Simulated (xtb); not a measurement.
Ammonia borane (H6BN), charge +2, run as a singlet, at a GFN2-xTB geometry of the parent state (a state made from the parent by changing its charge).

xtb was given this input:
```
$ xtb mol.xyz --gfn 2 --chrg 2 --uhf 0 --json

# file mol.xyz
8

B     -0.91491923     0.11210003    -0.01661920
N      0.73087909    -0.08955061     0.01327617
H     -1.31399349    -0.64168266    -0.84737361
H     -1.09154966     1.25500958    -0.29974635
H     -1.29004994    -0.16052617     1.07999077
H      0.93390981    -1.05286399     0.25124010
H      1.12008257     0.53455889     0.70957279
H      1.10004319     0.13185843    -0.90352092
```

Q: What partial charges in atom order does GFN2-xTB (xtb 6.7.1) give?

A: B1 0.13, N2 -0.19, H3 0.35, H4 0.35, H5 0.35, H6 0.34, H7 0.34, H8 0.34

Q: What is the computed total energy (GFN2-xTB)?

A: -5.9347 Eh

Q: Estimate the HOMO-LUMO gap that GFN2-xTB returns for this input.

A: 0.00 eV. At the parent's symmetric geometry the two highest electrons are spread evenly over a degenerate pair of orbitals, one in each, so this isn't a true closed-shell singlet. A distortion that splits the pair would open a gap.
